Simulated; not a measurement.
Reaction (formal exchange of groups at the Se–Ge bond): `C[O][GeH]([CH3])[SeH]` + `[CH3][AlH][CH3]` → `[CH3][Al]([CH3])[SeH]` + `C[O][GeH2][CH3]`

Gas-phase electronic energies from the program, PBE0-D4/def2-TZVP geometries. CCSD(T)/CBS adds triple-zeta CCSD(T) − MP2 to the extrapolated MP2 energy (def2 sets, frozen cores). Functionals use def2-TZVPP. B3LYP here is the variant with VWN-RPA as its local correlation; programs differ in this. For Ge, Se outer-core shells are correlated without core-valence functions, which leaves a few kJ/mol of doubt a bond. Scalar relativity is left out up to krypton. Each species was taken in one conformer, which may not be the lowest.

```json
{"level": "PBE-D4", "ΔE (kJ/mol)": "-61.3", "difference from CCSD(T)/CBS": "5.5"}
{"level": "r2SCAN-D4", "ΔE (kJ/mol)": "-66.1", "difference from CCSD(T)/CBS": "0.7"}
{"level": "PBE0-D4", "ΔE (kJ/mol)": "-64.0", "difference from CCSD(T)/CBS": "2.8"}
{"level": "B3LYP-D4", "ΔE (kJ/mol)": "-60.5", "difference from CCSD(T)/CBS": "6.3"}
{"level": "ωB97X-V", "ΔE (kJ/mol)": "-63.0", "difference from CCSD(T)/CBS": "3.8"}
{"level": "ωB97M-V", "ΔE (kJ/mol)": "-63.4", "difference from CCSD(T)/CBS": "3.4"}
{"level": "B2PLYP", "ΔE (kJ/mol)": "-65.4", "difference from CCSD(T)/CBS": "1.4"}
{"level": "PBE", "ΔE (kJ/mol)": "-64.7", "difference from CCSD(T)/CBS": "2.1"}
{"level": "HF/def2-TZVPP", "ΔE (kJ/mol)": "-70.0", "difference from CCSD(T)/CBS": "-3.2"}
{"level": "SCS-MP2/def2-TZVPP", "ΔE (kJ/mol)": "-64.0", "difference from CCSD(T)/CBS": "2.8"}
{"level": "CCSD/def2-TZVPP", "ΔE (kJ/mol)": "-66.0", "difference from CCSD(T)/CBS": "0.8"}
{"level": "HF/def2-QZVPP", "ΔE (kJ/mol)": "-70.2", "difference from CCSD(T)/CBS": "-3.4"}
{"level": "MP2/def2-QZVPP", "ΔE (kJ/mol)": "-65.4", "difference from CCSD(T)/CBS": "1.4"}
{"level": "SCS-MP2/def2-QZVPP", "ΔE (kJ/mol)": "-65.6", "difference from CCSD(T)/CBS": "1.2"}
{"level": "HF/CBS(def2)", "ΔE (kJ/mol)": "-70.2", "difference from CCSD(T)/CBS": "-3.4"}
{"level": "MP2/CBS(def2)", "ΔE (kJ/mol)": "-66.2", "difference from CCSD(T)/CBS": "0.6"}
{"level": "CCSD(T)/CBS", "ΔE (kJ/mol)": "-66.8", "difference from CCSD(T)/CBS": "0"}
```

Largest T1 diagnostic among the species: 0.011.

In def2-TZVPP, CCSD(T) changes the Hartree–Fock value by +5.3 kJ/mol (the triples alone add +1.3 kJ/mol) and MP2 changes it by +5.8 kJ/mol. The D4 term adds +5.4 kJ/mol with B3LYP and +3.0 kJ/mol with PBE0; it sums over pairs of atoms, weighted by their polarisabilities, and B3LYP, whose exchange is more repulsive, gets the larger term.

CCSD(T)/CBS has its own doubt, a few kJ/mol and more with outer-core shells, so smaller differences from it don't rank the levels.

Wall times of runs on species here (10 to 13 atoms): PBE-D4/def2-TZVPP single point (4 runs), 1.6 to 12 s each on 2 to 4 threads, plus one NVIDIA H100 GPU for one of the runs; r2SCAN-D4/def2-TZVPP single point (4 runs), 2.6 to 13 s each on 2 to 4 threads, plus one NVIDIA H100 GPU for one of the runs; MP2/def2-QZVPP single point (4 runs), 16 to 27 s each on 2 to 4 threads, plus one NVIDIA H100 GPU for one of the runs; PBE0-D4/def2-TZVP vibrational analysis (3 runs), 90 s to 2.9 min each on 2 to 4 threads. They ran on AMD EPYC 7R13 or Intel Xeon 6975P-C (where recorded). Some hosts and some GPUs were shared, so the times are rough. The program was a development build.
